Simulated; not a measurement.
Problem. The rutherfordium ion Rf4+, 100 electrons, occupied as [Rn] 5f14 (the NIST ground configuration). Method: Dirac Kohn-Sham, exchange-only PBE, spin-unpolarised, spherical densities, finite nucleus; Fermi nuclear charge, rms radius 5.95 fm (estimated from 0.836 A^(1/3) + 0.57 fm); computed with a radial shooting solver on a logarithmic mesh with Libxc functionals. Some entries of the table are withheld. Estimate them.

| orbital | occ. | eigenvalue (hartree) | <1/r> (bohr^-1) |
|---|---|---|---|
| 1s1/2 | 2 | -5775.531 | (1) |
| 2s1/2 | 2 | -1134.193 | 40.68 |
| 2p1/2 | 2 | -1100.783 | 40.87 |
| 2p3/2 | 4 | -836.4881 | 26.31 |
| 3s1/2 | 2 | -298.0812 | 14.53 |
| 3p1/2 | 2 | -282.2260 | (2) |
| 3p3/2 | 4 | -219.4181 | (3) |
| 3d3/2 | 4 | -194.5422 | 10.51 |
| 3d5/2 | 6 | -182.8739 | 9.848 |
| 4s1/2 | 2 | -82.18566 | 6.223 |
| 4p1/2 | 2 | (4) | 6.126 |
| 4p3/2 | 4 | (5) | 4.802 |
| 4d3/2 | 4 | -45.49892 | 4.632 |
| 4d5/2 | 6 | -42.49735 | 4.396 |
| 4f5/2 | 6 | -26.93104 | 4.168 |
| 4f7/2 | 8 | -26.07816 | 4.080 |
| 5s1/2 | 2 | -20.48717 | 2.845 |
| 5p1/2 | 2 | -17.28732 | 2.736 |
| 5p3/2 | 4 | -12.63706 | 2.223 |
| 5d3/2 | 4 | -7.96518 | 2.006 |
| 5d5/2 | 6 | -7.28624 | 1.909 |
| 6s1/2 | 2 | -4.17984 | 1.194 |
| 6p1/2 | 2 | -3.17688 | 1.076 |
| 6p3/2 | 4 | -2.40318 | 0.8616 |
| 5f5/2 | 6 | -2.05573 | 1.433 |
| 5f7/2 | 8 | -1.94512 | 1.391 |
| 6d3/2 | 0 | (6) | 0.6253 |
| 7s1/2 | 0 | -1.30747 | 0.4879 |
| 6d5/2 | 0 | (7) | 0.5943 |

Solution. 
(1) 1s1/2 <1/r> (bohr^-1): 155.8
(2) 3p1/2 <1/r> (bohr^-1): 14.48
(3) 3p3/2 <1/r> (bohr^-1): 10.61
(4) 4p1/2 eigenvalue (hartree): -74.66086
(5) 4p3/2 eigenvalue (hartree): -57.31382
(6) 6d3/2 eigenvalue (hartree): -1.32256
(7) 6d5/2 eigenvalue (hartree): -1.26393

Run time: the run behind this took 0.2 s (wall time) on one thread (processor not recorded).
